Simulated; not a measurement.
The structure below was handed to an optimiser as a first guess. [IrO]+, multiplicity 3.

```xyz
2

Ir     0.0552     0.0205    -0.9491
O     -0.0552    -0.0205     0.9491
```
Charge +1, spin multiplicity 3.

Method: PBE0/def2-TZVP with def2 ECPs, unrestricted.

After 5 energy evaluations the energy has fallen by 15.2 kcal/mol and the intended bonds are there. The end point (C∞v): minimum.

Final geometry:
```xyz
2

Ir     0.0493     0.0183    -0.8474
O     -0.0493    -0.0183     0.8474
```

At this level the state lies 8.39 kcal/mol above the end found at multiplicity 5. <S²> is 2.72 against 2.00 for a pure state, so the energy is that of a mixture of spin states. Spin–orbit coupling is left out, which matters for heavy atoms. Bonds are judged by distance (1.2 times the sum of covalent radii, 1.32 for bridging hydrogen, 1.5 where pieces are held stiffly; atoms across a flat four-ring of two O, N, S or halogen bridges, and doubly bridged s-block atoms, are not joined).
